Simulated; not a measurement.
Starting geometry of a relaxation: Hf3O, start arrangement: centred triangle, atoms in the order Hf-Hf-O-Hf.

```xyz
4

Hf     0.0000     0.0000     0.0000
Hf     3.1124     0.0000     0.0000
O     -1.5562     2.6955     0.0000
Hf    -1.5562    -2.6955     0.0000
```
Charge 0, spin multiplicity 1.

Calculation: PBE0-D3(BJ)/def2-TZVP with def2 ECPs, restricted as run.

After 43 energy evaluations the energy has fallen by 1138.8 kJ/mol and the atoms rearrange to a network that is three-dimensional, 6 bonds (3 Hf with 3 neighbours, 1 O with 3 neighbours). Against the start: Newly counted as bonds: Hf1–O3 (3.11 → 1.91 Å), Hf2–O3 (5.39 → 2.48 Å), Hf2–Hf4 (5.39 → 2.63 Å), O3–Hf4 (5.39 → 2.03 Å). The end point (C1): minimum.

Final geometry:
```xyz
4

Hf    -0.4072     0.9330     1.2525
Hf     1.6821    -0.1996    -0.2112
O     -0.6188     0.6428    -0.6223
Hf    -0.6561    -1.3762    -0.4190
```

Another start of this set ends 85.9 kJ/mol lower at this level (three-dimensional, 5 bonds (1 Hf with 2 neighbours, 2 Hf with 3 neighbours, 1 O with 2 neighbours); Cs). The run left the plane of its flat start without a push: numerical noise or an electronic solution of lower symmetry broke it. Spin–orbit coupling is left out, which matters for heavy atoms. The multiplicity was held at 1; other spin states were not compared, and one may lie lower. Bonds are judged by distance (1.2 times the sum of covalent radii, 1.32 for bridging hydrogen, 1.5 where pieces are held stiffly; atoms across a flat four-ring of two O, N, S or halogen bridges, and doubly bridged s-block atoms, are not joined).
